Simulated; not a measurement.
Series B-XY, Y = H, computed as singlets and as triplets. Isolated molecules, 0 K electronic values unless said otherwise. One relaxed conformer stands for each flexible species; it need not be the lowest. Strings in code marks are SMILES.

Quantity: adiabatic spin-state energy; case `[BH-]Cl`: multiplicity 3 minus multiplicity 1. Reference level: composite: frozen-core CCSD(T) with HF/aug-cc-pVQZ and the correlation energy extrapolated as X^-3 from aug-cc-pVTZ and aug-cc-pVQZ, plus CCSDT(Q) minus CCSD(T) in aug-cc-pVDZ // PBE0-D3(BJ)/def2-TZVPD, which gives 12.3 kcal/mol and has limits of its own. All levels are single points, each species at its own geometry of the level named after //, DFT without a dispersion term. Costs are rough core-time ratios to PBE, each species on one shared machine, summed over the species compared; in molecules this small the fixed start-up share makes them lower than scaling laws suggest.

Geometry of `[BH-]Cl` (charge -1, multiplicity 3):

Cartesian coordinates (Å):
```xyz
3

B     -0.2796     0.4615     0.0000
Cl     1.4679    -0.1302     0.0000
H     -1.1883    -0.3313     0.0000
```
Charge -1, spin multiplicity 3.

Levels: LC-ωPBE/aug-cc-pVTZ; PBE0/aug-cc-pVTZ; PBE/aug-cc-pVTZ; frozen-core CCSD(T)/aug-cc-pVDZ; BLYP/aug-cc-pVTZ; HSE06/aug-cc-pVTZ; r2SCAN/aug-cc-pVTZ; frozen-core CCSD(T)/aug-cc-pVTZ.

### Question
Which is the cheapest level within 1.0 kcal/mol of the reference here, and how do the levels compare?

### Answer
frozen-core CCSD(T)/aug-cc-pVDZ, at about 1 times the cost of PBE and -0.30 kcal/mol from the reference. A close value for one case can rest on cancellation. The cost differences among the density functionals are mostly start-up and timing scatter in so small a molecule: they don't show that hybrids such as LC-ωPBE or PBE0 are cheaper than PBE.
| level | cost relative to PBE | difference from the reference (kcal/mol) |
|---|---|---|
| LC-ωPBE/aug-cc-pVTZ | 0.3 | -9.01 |
| PBE0/aug-cc-pVTZ | 0.5 | -7.42 |
| PBE/aug-cc-pVTZ | 1 | -6.61 |
| frozen-core CCSD(T)/aug-cc-pVDZ | 1 | -0.30 |
| BLYP/aug-cc-pVTZ | 1 | -2.21 |
| HSE06/aug-cc-pVTZ | 1 | -7.43 |
| r2SCAN/aug-cc-pVTZ | 2 | -11.1 |
| frozen-core CCSD(T)/aug-cc-pVTZ | 5 | -0.35 |
